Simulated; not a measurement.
BFH2 (SMILES BF) moved off its minimum; all values from the program, cores frozen in correlated methods.
(charge 0, multiplicity 1)
```xyz
4

B     -0.07137    -0.26580    -0.26117
H     -1.18419    -0.26107    -1.15778
H      0.71861    -0.79604    -1.15448
F      0.06205     0.36933     0.40462
```

```csv
level,largest force (eV/Å),on atom,rms difference from CCSD(T)/aug-cc-pVTZ (eV/Å),dipole (D)
HF/def2-TZVPP,68.42,B1,0.621,2.15
PBE/def2-TZVPP,68.29,B1,0.519,2.11
r2SCAN/def2-TZVPP,68.25,B1,0.577,2.15
B3LYP/def2-TZVPP,67.98,B1,0.688,2.11
wB97M-V/def2-TZVPP,68.38,B1,0.543,2.15
MP2/aug-cc-pVTZ,69.92,B1,0.112,2.09
CCSD(T)/aug-cc-pVTZ,69.67,B1,0.000,2.06
```

The differences count from one level among others, with limits of its own. Forces at CCSD(T)/aug-cc-pVTZ (eV/Å):

| atom | Fx | Fy | Fz |
|---|---|---|---|
| B1 | -10.670 | -44.072 | -52.890 |
| H2 | 0.516 | -0.190 | 2.143 |
| H3 | 0.379 | -0.164 | 2.012 |
| F4 | 9.775 | 44.426 | 48.735 |
